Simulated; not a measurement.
`C#C[Si](C)(F)F` + `C[Se]C` → `C[Si](C)(F)F` + `C#C[Se]C`  (redistribution)

Program: an electronic-structure code. Geometries: PBE0-D4/def2-TZVP. ΔE: electronic, gas phase. CCSD(T)/CBS is the MP2 limit (def2-TZVPP, def2-QZVPP) plus CCSD(T) − MP2 in def2-TZVPP, frozen cores. DFT in def2-TZVPP. B3LYP here is the variant with VWN-RPA as its local correlation; programs differ in this. For Se outer-core shells are correlated without core-valence functions, which leaves a few kJ/mol of doubt a bond. Scalar relativity is left out up to krypton.

CCSD(T)/CBS gives +4.5 kcal/mol.

Question: Another level gave +3.5 kcal/mol. Which?
A. LC-ωPBE/def2-TZVPP
B. B3LYP/def2-TZVPP
C. LDA (SPW92)/def2-TZVPP
D. CCSD/def2-TZVPP

Answer: B. B3LYP 3.5, LC-ωPBE 2.2, CCSD/def2-TZVPP 4.6, LDA (SPW92) 0.3 kcal/mol.

Largest T1 diagnostic among the species: 0.012.

In def2-TZVPP, CCSD(T) changes the Hartree–Fock value by −1.8 kcal/mol (the triples alone add −0.3 kcal/mol) and MP2 changes it by −2.4 kcal/mol. Leaving LDA and LC-ωPBE aside and taking each functional with its dispersion term where it has one, the values, not all of them listed here, spread over 2.3 kcal/mol, from PBE-D4 to BHLYP-D4. LDA lies −1.6 kcal/mol from PBE without D4.

CCSD(T)/CBS has its own doubt, a few kJ/mol and more with outer-core shells, so smaller differences from it don't rank the levels.

Wall-clock times of runs on species here (8 to 11 atoms): PBE-D4/def2-TZVPP single point (4 runs), 1.4 to 2.9 s each; CCSD(T)/def2-TZVPP single point (4 runs), 27 s to 2.7 min each. They ran on 2 to 4 threads of Arm Neoverse V1 or Arm Neoverse V2 (where recorded). Some hosts were shared, so the times are rough. The program was a development build.
